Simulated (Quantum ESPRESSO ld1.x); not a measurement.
The numbers below are computed, except where a source is named.
All-electron atom: Am IX in [Hg] 5f3 6p4 (the NIST ground configuration). Code: ld1.x of Quantum ESPRESSO 7.5. Model: scalar-relativistic Kohn-Sham, LDA (Slater exchange, VWN5 correlation), spin-polarised, spherical densities, point nucleus; open shells are filled with parallel spins first.

X-ray form factor f0, the Fourier transform of the density (f0(0) = 87):

| sin(theta)/lambda (1/angstrom) | f0 (electrons) |
|---|---|
| 0.05 | 86.389 |
| 0.1 | 84.630 |
| 0.15 | 81.924 |
| 0.2 | 78.551 |
| 0.25 | 74.807 |
| 0.3 | 70.956 |
| 0.4 | 63.630 |
| 0.5 | 57.293 |
| 0.6 | 51.939 |
| 0.8 | 43.385 |
| 1 | 36.858 |
| 1.25 | 30.587 |
| 1.5 | 25.609 |
| 2 | 18.534 |

Time and hardware: the calculation behind this took 0.94 s of wall time on one thread (processor not recorded).
